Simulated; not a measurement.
Values are calculated unless marked as measured or tabulated.
Species: Hs2+. Configuration: [Rn] 5f14 6d5 7s1 (the NIST ground configuration). Code: a radial shooting solver on a logarithmic mesh with Libxc functionals. Model: non-relativistic Kohn-Sham, r2SCAN, spin-polarised, spherical densities, point nucleus; open shells are filled with parallel spins first (spin-orbit coupling, left out, can overturn this in heavy ions); meta-GGA in the generalised Kohn-Sham scheme; relativity is left out, which matters for an element this heavy.

Unscreened Slater integrals over Kohn-Sham orbitals (eV). They are taken over the spin-up orbitals.

F0(7s,7s): 8.1737
F0(7s,6d): 9.5845
G2(7s,6d): 1.8972
F0(7s,6p): 9.9966
G1(7s,6p): 0.75285
F0(7s,5f): 10.576
G3(7s,5f): 0.38865
F0(6d,6d): 13.542
F2(6d,6d): 7.2766
F4(6d,6d): 4.8909
F0(6d,6p): 15.106
F2(6d,6p): 7.7972
G1(6d,6p): 9.3949
G3(6d,6p): 5.9007
F0(6d,5f): 16.930
F2(6d,5f): 4.8818
F4(6d,5f): 2.3897
G1(6d,5f): 1.5826
G3(6d,5f): 1.4479
G5(6d,5f): 1.1738
F0(6p,6p): 17.546
F2(6p,6p): 9.6677
F0(6p,5f): 20.990
F2(6p,5f): 7.7085
G2(6p,5f): 3.1316
G4(6p,5f): 2.5797
F0(5f,5f): 32.168
F2(5f,5f): 16.407
F4(5f,5f): 10.931
F6(5f,5f): 8.1199

Derived for the open shells (J is the average intra-shell exchange parameter used in DFT+U). 6d: Racah B = F2/49 - 5 F4/441 = 0.09305 eV, C = 35 F4/441 = 0.3882 eV, C/B = 4.17, F4/F2 = 0.672, J = (F2 + F4)/14 = 0.8691 eV.

The calculation behind this took 0.49 s on one thread (processor not recorded).
